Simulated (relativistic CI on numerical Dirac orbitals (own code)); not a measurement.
**Electric-dipole lines of Bh LXIX**

Calculated at this level of theory: Dirac-Coulomb-Breit CI, orbitals from a KLI potential per configuration, model QED (radiative potential, 1s self-energy scaled to tabulated hydrogen-like ionisation energies), unscaled Slater integrals (own radial code, finite nucleus).

CI space (outside the closed core [Ar] 3d10): 4s2 4p6 4d3, 4s2 4p6 4d2 4f, 4s2 4p5 4d4, 4s2 4p5 4d3 4f, 4s 4p6 4d4, 4s 4p6 4d3 4f, 4s2 4p6 4d 4f 5s, 4s2 4p6 4d2 5s, 4s2 4p6 4d2 5p, 4s2 4p5 4d3 5s, 4s2 4p6 4d2 5f, 4s2 4p6 4d 5s 5p, 4p6 4d4 4f, 4s 4p6 4d2 4f 5s, 4s2 4p6 4d2 6s, 4s2 4p6 4d2 6p, 4s2 4p6 4d2 6f, 4s2 4p6 4d2 7p, 4s2 4p6 4d 4f2, 4s2 4p6 4f3, 4s2 4p5 4d 4f3, 4s 4p6 4d 4f3, 4s2 4p6 4f2 5s, 4p6 4d5, 4p5 4d6, 4p5 4d5 4f, 4s2 4p6 4d 5s2, 4s2 4p6 4f 5s2, 4s2 4p5 4d 4f 5s2, 4s 4p6 4d 4f 5s2. Double excitations out of closed p, d and f shells are left out; levels of such configurations are missing from the list, as are those of other unlisted configurations, and high levels can miss mixing partners. These lack a partner that the ground configuration has and come out too high: 4s2 4p6 4d2 5p, 4s2 4p5 4d3 5s, 4s2 4p6 4d2 5f, 4s2 4p6 4d2 6s, 4s2 4p6 4d2 6p.

```csv
λ vac (nm),Lower,Upper,A (s⁻¹),E lower (eV),E upper (eV)
2.3983,4s2 4p6 4d3 2D_3/2 [1],4s2 4p6 4d2 4f 2F°_5/2 [46],9.52e+12,0.000,516.975
2.4042,4s2 4p6 4d3 4F_5/2 [2],4s2 4p6 4d2 4f 4G°_5/2 [116],5.53e+12,120.932,636.634
2.4049,4s2 4p6 4d3 4F_5/2 [2],4s2 4p6 4d2 4f 4G°_7/2 [115],3.56e+12,120.932,636.487
2.4212,4s2 4p6 4d3 4P_3/2 [3],4s2 4p6 4d2 4f 4G°_5/2 [116],3.35e+12,124.554,636.634
2.4278,4s2 4p6 4d3 2H_9/2 [4],4s2 4p6 4d2 4f 4G°_9/2 [118],3.41e+12,127.792,638.472
2.4296,4s2 4p6 4d3 2D_3/2 [1],4s2 4p6 4d2 4f 2D°_3/2 [42],5.72e+12,0.000,510.298
2.4306,4s2 4p6 4d3 2G_7/2 [5],4s2 4p6 4d2 4f 4G°_9/2 [118],4.55e+12,128.377,638.472
2.4401,4s2 4p6 4d3 2G_7/2 [5],4s2 4p6 4d2 4f 4G°_7/2 [115],4.67e+12,128.377,636.487
2.4506,4s2 4p6 4d3 2H_9/2 [4],4s2 4p6 4d2 4f 2I°_11/2 [113],6.36e+12,127.792,633.717
2.4616,4s2 4p6 4d3 2D_5/2 [7],4s2 4p6 4d2 4f 2D°_5/2 [130],6.65e+12,145.264,648.933
2.4858,4s2 4p6 4d3 4F_9/2 [9],4s2 4p6 4d2 4f 4G°_9/2 [189],3.85e+12,251.530,750.304
2.4892,4s2 4p6 4d3 4F_9/2 [9],4s2 4p6 4d2 4f 2H°_11/2 [187],3.10e+12,251.530,749.611
2.5210,4s2 4p6 4d3 2H_11/2 [13],4s2 4p6 4d2 4f 2H°_11/2 [187],3.49e+12,257.811,749.611
2.5218,4s2 4p6 4d3 2F_7/2 [14],4s2 4p6 4d2 4f 2G°_9/2 [195],4.69e+12,263.614,755.269
2.5269,4s2 4p5 4d4 2H°_11/2 [26],4s2 4p5 4d3 4f 4H_13/2 [335],4.61e+12,422.499,913.147
2.5340,4s2 4p6 4d3 2H_11/2 [13],4s2 4p6 4d2 4f 2I°_13/2 [184],3.99e+12,257.811,747.102
2.5390,4s2 4p6 4d3 2H_9/2 [4],4s2 4p6 4d2 4f 2G°_9/2 [105],3.06e+12,127.792,616.115
2.6478,4s2 4p6 4d3 2H_11/2 [13],4s2 4p5 4d4 2G°_9/2 [179],4.29e+12,257.811,726.060
2.6614,4s2 4p6 4d3 4F_9/2 [9],4s2 4p5 4d4 4D°_7/2 [176],3.58e+12,251.530,717.388
2.7360,4s2 4p6 4d3 2G_9/2 [18],4s2 4p5 4d4 4F°_9/2 [243],4.13e+12,378.642,831.808
```

Terms are leading LS components. Brackets give the number of a level in order of energy, since labels repeat. The list gives strong lines, with weight on those to low levels, without lines whose two gauges differ by over a factor of 2.5, among the lowest 400 of 9109 levels, so that lines to higher ones, which can be the strongest, are missing. Levels whose partners in the same complex of configurations lie outside the list can be far off, and so can their lines. Rates are taken at the computed energies, electric ones in the length gauge.

At this charge energies of transitions that change n are usually good to better than 1 %, and those within a shell (Δn = 0) to a few per cent.

LS names give the leading component of a level, which can be under half, so a name can repeat, a term be missing and a line seem to break the LS rules.

Cost: the calculation behind this took 21 s of wall time on one thread of Intel Xeon Platinum 8375C (Ice Lake). The host was shared, so the time is rough.
